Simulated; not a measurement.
Task: Method: scalar-relativistic Kohn-Sham, LDA (Slater exchange, VWN5 correlation), spin-unpolarised, spherical densities, finite nucleus; Fermi nuclear charge, rms radius of each element as measured or else 0.836 A^(1/3) + 0.57 fm; computed with a radial shooting solver on a logarithmic mesh with Libxc functionals. Response by self-consistent Sternheimer equations with the Hartree and adiabatic LDA kernel, the relativistic mass of each level held fixed and spin-orbit coupling left out. For heavy and open-shell atoms this level of theory can miss by tens of per cent. Rank Pm, Ne, Mn+, Ti, At, Po (NIST ground configurations) by static dipole polarisability, largest first.

Result: Pm 177.9, Ti 93.52, Po 49.04, At 41.50, Mn+ 27.36, Ne 3.055 bohr^3.

Run times: 6 timed runs behind this took 0.33 to 3.2 s of wall time each (median 0.91 s), on one thread (processor not recorded).
